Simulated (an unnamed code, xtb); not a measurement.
# Relative energy of two structures of C2H8MgN+

We compare I, a singlet given by its coordinates, with II, a singlet given by its coordinates. Both are isolated ions in the gas phase, relaxed with B3LYP-D3(BJ)/def2-SVP.

I (Å):

```yaml
atoms:
  - { symbol: C, position_ang: [-2.2279, 0.6323, -3.7023] }
  - { symbol: C, position_ang: [-1.5630, -1.7361, 0.6469] }
  - { symbol: Mg, position_ang: [-1.2706, -0.6808, -1.1074] }
  - { symbol: N, position_ang: [-0.9702, 0.4080, -2.9180] }
  - { symbol: H, position_ang: [-2.6728, -0.3366, -3.9695] }
  - { symbol: H, position_ang: [-2.0290, 1.1951, -4.6249] }
  - { symbol: H, position_ang: [-2.9461, 1.1981, -3.0923] }
  - { symbol: H, position_ang: [-0.5347, 1.3196, -2.7300] }
  - { symbol: H, position_ang: [-0.2877, -0.0663, -3.5224] }
  - { symbol: H, position_ang: [-2.6303, -1.9749, 0.7759] }
  - { symbol: H, position_ang: [-1.2260, -1.1374, 1.5077] }
  - { symbol: H, position_ang: [-0.9889, -2.6757, 0.6220] }
```

Close contacts (Å): C1–N4 1.50, C2–Mg3 2.07, Mg3–N4 2.13, C1–H5 1.10, C1–H6 1.10, C1–H7 1.10, C2–H10 1.10, C2–H11 1.10, C2–H12 1.10, N4–H8 1.03, N4–H9 1.03.

II (Å):

```xyz
12

C    -2.1433    1.0597   -3.5247
C    -1.1533   -0.0607   -3.1824
Mg   -1.3374   -0.8757   -1.2586
N    -1.5258   -1.7139    0.7184
H    -3.1921    0.7253   -3.4793
H    -1.9699    1.4232   -4.5522
H    -2.0418    1.9313   -2.8585
H    -1.2513   -0.9143   -3.8750
H    -0.1078    0.2848   -3.2576
H    -1.9785   -2.6373    0.7326
H    -2.0809   -1.1348    1.3620
H    -0.6244   -1.8517    1.1939
```

Close contacts (Å): C1–C2 1.53, C2–Mg3 2.10, Mg3–N4 2.16, C1–H5 1.10, C1–H6 1.10, C1–H7 1.10, C2–H8 1.10, C2–H9 1.10, N4–H10 1.03, N4–H11 1.03, N4–H12 1.03.

Q: Estimate which is lower in electronic energy at CCSD(T)/def2-SVP + ΔMP2/def2-TZVPP, and by roughly how much.

A: The CCSD(T)/def2-SVP + ΔMP2/def2-TZVPP calculation puts structure II lower, by 0.105 eV.

How the difference moves with the method:

```tsv
level	geometry	E(II) − E(I) (eV)	departure from the last row (eV)	job, with rough time for the two
B3LYP-D3(BJ)/def2-SVP	B3LYP-D3(BJ)/def2-SVP	−0.072	+0.033	optimisation, 42 s
HF/def2-SVP	B3LYP-D3(BJ)/def2-SVP	−0.014	+0.091	part of the CCSD(T) run
MP2/def2-SVP	B3LYP-D3(BJ)/def2-SVP	−0.135	−0.030	part of the CCSD(T) run
CCSD(T)/def2-SVP	B3LYP-D3(BJ)/def2-SVP	−0.105	0.000	single point
CCSD(T)/def2-SVP + ΔMP2/def2-TZVPP	B3LYP-D3(BJ)/def2-SVP	−0.105		single point, 26 s
```

HF/def2-SVP finds them nearly level. The largest departure from CCSD(T)/def2-SVP + ΔMP2/def2-TZVPP is that of HF/def2-SVP, 0.091 eV. A small imaginary or near-zero mode remains, so no thermal terms are given. Levels run at GFN2-xTB geometries aren't shown. The last row adds to CCSD(T) the change of the MP2 difference between the two basis sets, here 0.000 eV.

The correlated steps freeze 4 core orbitals; the last core shell of Mg is correlated, in a basis made for valence electrons. Codes used: unnamed code; the last row on 2 threads of Arm Neoverse V1 on a shared host.

Timing: 14 timed runs behind this (inputs of 12 atoms), on 2 threads of Arm Neoverse V1. The machines were shared, so the times are rough. The unnamed code was a development build.
